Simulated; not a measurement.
Intended: C3H7Si (SMILES C1C[SiH]C1), doublet, at a GFN2-xTB geometry, the program with MP2/STO-3G.

Here is a job for the program.
Input:
```yaml
crystal:
  periodic: [false, false, false]
  atoms:
    - {symbol: C, position_ang: [0.07166054, -1.07389880, 0.75107332]}
    - {symbol: C, position_ang: [1.21647703, -0.21911639, 0.17752608]}
    - {symbol: Si, position_ang: [-0.07160241, 0.97363099, -0.59501866]}
    - {symbol: C, position_ang: [-1.14255145, -0.50388412, -0.00456330]}
    - {symbol: H, position_ang: [-0.03171157, -0.90288341, 1.82284416]}
    - {symbol: H, position_ang: [0.21309311, -2.14337808, 0.59131516]}
    - {symbol: H, position_ang: [1.82583574, -0.77478368, -0.53242339]}
    - {symbol: H, position_ang: [1.88638902, 0.18932069, 0.93237250]}
    - {symbol: H, position_ang: [-0.27982443, 2.23653886, 0.12751811]}
    - {symbol: H, position_ang: [-1.99632117, -0.27937673, 0.63267274]}
    - {symbol: H, position_ang: [-1.48854371, -1.17487564, -0.78825468]}
basis:
  gaussian:
    orbitals: STO-3G
magnetization: {spin_polarized: true, initial_magnetization: 1}
correlation: {method: ccsdt_}
```

Output, abridged:

```
Error: YAML parse error: error: line 19 column 23: unknown variant `ccsdt_`, expected one of mp2, rpa, ccsd, ccsd_t, bccd, bccd_t, ccsdt, ccsdt_q, ccsdt_q_b, ccsdtq, fci, sc_nevpt2, fic_nevpt4_sd, fic_mrcisd_q, fic_mrcisd_q_relaxed
  --> <input>:19:23
   |
17 |     orbitals: STO-3G
18 | magnetization: {spin_polarized: true, initial_magnetization: 1}
19 | correlation: {method: ccsdt_}
   |                       ^ unknown variant `ccsdt_`, expected one of mp2, rpa, ccsd, ccsd_t, bccd, bccd_t, ccsdt, ccsdt_q, ccsdt_q_b, ccsdtq, fci, sc_nevpt2, fic_nevpt4_sd, fic_mrcisd_q, fic_mrcisd_q_relaxed
```

### Question
Diagnose this run.

### Answer
The method keyword `ccsdt_` is not one the program accepts, and the intended level is MP2, not the similar-looking `ccsdt` or `ccsd_t`. The program stops before any SCF cycle: `Error: YAML parse error: error: line 19 column 23: unknown variant 'ccsdt_', expected one of mp2, rpa, ccsd, ccsd_t, bccd, bccd_t, ccsdt, ccsdt_q, ccsdt_q_b, ccsdtq, fci, sc_nevpt2, fic_nevpt4_sd, fic_mrcisd_q, fic_mrcisd_q_relaxed`. Mend: mp2.
```diff
 magnetization: {spin_polarized: true, initial_magnetization: 1}
-correlation: {method: ccsdt_}
+correlation: {method: mp2}
```
The mended run converges to -402.03218 Eh.
